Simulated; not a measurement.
Values are calculated unless marked as measured or tabulated.
Species: Zn XX. Configuration: [Ne] 3s1. Code: a radial shooting solver on a logarithmic mesh with Libxc functionals. Model: Dirac Kohn-Sham, PBE, spin-unpolarised, spherical densities, point nucleus.

Normalised radial functions P(r) = r R(r) (large component), r in bohr:

```
   r/bohr * 2s1/2, o 2p3/2, + 3s1/2 (the largest magnitude, 2.23, reaches the edge; | marks zero, & curves that meet)
 0.002603                             o +*
 0.002911                             o + *
 0.003256                             o + *
 0.003642                             o + *
 0.004074                             o +  *
 0.004521                             o +  *
 0.005056                             o  +  *
 0.005656                             o  +  *
 0.006326                             o  +   *
 0.007075                             o   +  *
 0.007914                             |o  +   *
 0.008781                             |o  +    *
 0.009822                             |o  +    *
  0.01099                             |o   +    *
  0.01229                             |o   +     *
  0.01374                             | o  +     *
  0.01537                             | o   +     *
  0.01706                             | o   +     *
  0.01908                             |  o  +      *
  0.02134                             |  o  +      *
  0.02387                             |   o +      *
   0.0267                             |    o+      *
  0.02963                             |     &      *
  0.03314                             |     +o     *
  0.03706                             |    +  o   *
  0.04146                             |    +   o *
  0.04637                             |   +    * o
  0.05186                             |  +   *    o
  0.05755                             | + *         o
  0.06437                             +*              o
    0.072                           & |                 o
  0.08053                       *  +  |                   o
  0.09007                   *    +    |                     o
   0.1007               *      +      |                      o
   0.1118            *       +        |                        o
    0.125        *          +         |                         o
   0.1399      *           +          |                          o
   0.1564   *              +          |                          o
    0.175  *                +         |                         o
   0.1942  *                 +        |                        o
   0.2172   *                  +      |                      o
   0.2429     *                    +  |                    o
   0.2717       *                     |+                o
   0.3039           *                 |    +         o
   0.3399              *              |        +  o
   0.3771                 *           |         o  +
   0.4218                     *       |      o        +
   0.4718                       *     |    o            +
   0.5278                         *   |  o               +
   0.5903                           * | o               +
   0.6603                            *|o              +
   0.7326                            *|o           +
   0.8195                             &         +
   0.9166                             &      +
    1.025                             &    +
    1.147                             &  +
    1.283                             &+
    1.423                             &+
    1.592                             &
     1.78                             &
```

2s1/2: eigenvalue -1890.0 eV, 1 radial node at r = 0.0674 bohr, <r> = 0.222 bohr, 90 % of the charge inside 0.343 bohr. 2p3/2: eigenvalue -1734.6 eV, 0 radial nodes, <r> = 0.195 bohr, 90 % of the charge inside 0.318 bohr. 3s1/2: eigenvalue -718.56 eV, 2 radial nodes at r = 0.0648, 0.267 bohr, <r> = 0.557 bohr, 90 % of the charge inside 0.807 bohr.

The run behind this took 0.05 s of wall time on one thread (processor not recorded).
